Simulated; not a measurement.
The astatine ion At5+, 80 electrons, occupied as [Hg].

Calculated with a radial shooting solver on a logarithmic mesh with Libxc functionals: scalar-relativistic Kohn-Sham, LDA (Slater exchange, VWN5 correlation), spin-polarised, spherical densities, finite nucleus; Fermi nuclear charge, rms radius 5.5391 fm.

Energy parts (Ry):
total: -45685.5838
kinetic: 52141.9511
electron-nucleus: -114133.8198
Hartree: 17101.1693
exchange-correlation: -794.8843

Orbitals (lengths in bohr, moments of r in powers of bohr):
| orbital | occ. | eigenvalue (Ry) | <r> | <r^4> |
|---|---|---|---|---|
| 1s | 2 | -7044.093 | 0.01530 | 2.961e-07 |
| 2s | 2 | -1280.617 | 0.06435 | 0.00004206 |
| 2p | 6 | -1090.738 | 0.05884 | 0.00003572 |
| 3s | 2 | -315.5307 | 0.1661 | 0.001500 |
| 3p | 6 | -261.6342 | 0.1686 | 0.001700 |
| 3d | 10 | -208.9497 | 0.1529 | 0.001305 |
| 4s | 2 | -77.36599 | 0.3636 | 0.03196 |
| 4p | 6 | -59.70037 | 0.3887 | 0.04322 |
| 4d | 10 | -39.98344 | 0.4065 | 0.05665 |
| 4f | 14 | -18.39687 | 0.4176 | 0.08062 |
| 5s | 2 | -17.75259 | 0.7872 | 0.6839 |
| 5p | 6 | -12.62242 | 0.8922 | 1.167 |
| 5d | 10 | -6.90454 | 1.103 | 3.003 |
| 6s | 2 | -5.10521 | 1.771 | 16.97 |

The highest occupied level is 6s at -69.460 eV. The density falls to 0.001 e/bohr^3 at r = 3.11 bohr. The electron density at the nucleus is 3.791e+06 e/bohr^3 (large components only).

Run time: the calculation behind this took 2.4 s of wall time on one thread (processor not recorded).
